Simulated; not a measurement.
Polarisability of the radon ion Rn6+, [Hg], at imaginary frequency. All-electron calculation, non-relativistic Kohn-Sham, LDA (Slater exchange, VWN5 correlation), spin-polarised, spherical densities, point nucleus; relativity is left out, which matters for an element this heavy. Program: a radial shooting solver on a logarithmic mesh with Libxc functionals. Response by self-consistent Sternheimer equations with the Hartree and adiabatic LDA kernel.

| w (hartree) | alpha1(iw) (bohr^3) | alpha2(iw) (bohr^5) |
|---|---|---|
| 0.00266 | 6.863 | 13.69 |
| 0.0143 | 6.859 | 13.69 |
| 0.0360 | 6.839 | 13.68 |
| 0.0697 | 6.775 | 13.64 |
| 0.118 | 6.617 | 13.56 |
| 0.186 | 6.292 | 13.38 |
| 0.280 | 5.720 | 13.00 |
| 0.413 | 4.876 | 12.28 |
| 0.605 | 3.864 | 11.03 |
| 0.892 | 2.885 | 9.071 |
| 1.35 | 2.074 | 6.562 |
| 2.12 | 1.410 | 4.060 |
| 3.59 | 0.8201 | 2.112 |
| 6.94 | 0.3451 | 0.8269 |
| 17.5 | 0.08910 | 0.1721 |

Static values: alpha1 = 6.863 bohr^3 (1.017 angstrom^3; uncoupled 13.26), alpha2 = 13.69 bohr^5, alpha3 = 59.46 bohr^7. C6 = 29.02, C8 = 364.3, triple-dipole C9 = 129.5 atomic units. One-pole (London) frequency 4 C6 / (3 alpha1^2) = 0.822 hartree, against 2.839 for minus the highest occupied eigenvalue. The dipole shielding factor is 0.930, as the force sum rule N/Z = 0.930 demands.

The calculation behind this took 1.9 s (wall time) on one thread (processor not recorded).
